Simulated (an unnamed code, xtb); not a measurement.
One start, two levels: C2H9FSi2 (intended: SMILES CC[SiH2][SiH2]F), all coordinates scaled by 1.20.

```xyz
14

C      0.3180    -1.8672     1.9208
C      0.7540    -0.8651     0.4565
Si    -0.9017     0.5651    -0.0576
Si    -0.1945     1.9975    -2.2080
F      1.4984     3.0281    -1.8009
H     -0.7813    -2.5828     1.6827
H      0.1143    -1.0804     2.9777
H      1.3170    -2.7034     2.2001
H      1.8633    -0.1698     0.7044
H      0.9712    -1.6665    -0.5856
H     -1.1870     1.6509     1.3035
H     -2.3742    -0.3398    -0.4125
H     -1.4891     3.1252    -2.6149
H      0.0918     0.9083    -3.5662
```
Charge 0, spin multiplicity 1.

With GFN2-xTB in xtb 6.7.1 the first stationary point (minimum) lies 188.5 kcal/mol below the start; the intended bonds are there; point group C1, though nearly Cs (F has turned about the Si–Si bond to lie anti to C2).

### Question
What does PBE0/def2-TZVP, restricted as run in the unnamed code give from the same start?

### Answer
The same connectivity: the first stationary point (minimum) lies 199.4 kcal/mol below the start; the intended bonds are there; point group C1, in a different rotamer (F gauche to C2 about the Si–Si bond).
Bonds (Å): C1–C2 1.527, C1–H6 1.093, C1–H7 1.093, C1–H8 1.093, C2–Si3 1.883, C2–H9 1.095, C2–H10 1.095, Si3–Si4 2.346, Si3–H11 1.491, Si3–H12 1.493, Si4–F5 1.611, Si4–H13 1.487, Si4–H14 1.489; angles (°): C2–C1–H6 111.4, C2–C1–H7 111.4, C2–C1–H8 111.4, H6–C1–H7 107.4, H6–C1–H8 107.5, H7–C1–H8 107.5, C1–C2–Si3 113.5, C1–C2–H9 110.5, C1–C2–H10 110.5, Si3–C2–H9 108.0, Si3–C2–H10 108.1, H9–C2–H10 106.0, C2–Si3–Si4 112.8, C2–Si3–H11 110.3 (the first ones only).  Bonds are judged by distance (1.2 times the sum of covalent radii, 1.32 for bridging hydrogen, 1.5 where pieces are held stiffly; atoms across a flat four-ring of two O, N, S or halogen bridges, and doubly bridged s-block atoms, are not joined).
